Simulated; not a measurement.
Results at the PBE0-D4/def2-TZVP geometry: ideal-gas entropy at 298 K and 1 bar (rigid rotor, harmonic PBE0-D4/def2-TZVP) 350 J/(mol·K); HOMO energy (PBE/def2-TZVPP) -6.40 eV; LUMO energy (ωB97M-V/def2-TZVPP) 0.04 eV.

Each molecule was computed in one conformer, which needn't be the lowest.

Task: Which molecule gave them?
A. `[Br][Al]1[CH2][S]1`
B. `C=[C]([AlH2])BO`
C. `[SiH3]NC(Cl)=[Se]`
D. `FCN[SiH3]`

Result: B. The others give `[SiH3]NC(Cl)=[Se]`: 355, -5.25, 0.20; `FCN[SiH3]`: 317, -6.40, 1.92; `[Br][Al]1[CH2][S]1`: 326, -5.97, 0.17.

Wall times of runs on species here: PBE0-D4/def2-TZVP vibrational analysis (4 runs), 2.4 to 2.8 min each. They ran on 2 to 4 threads of Arm Neoverse V1 (where recorded). Some shared hosts; development build.
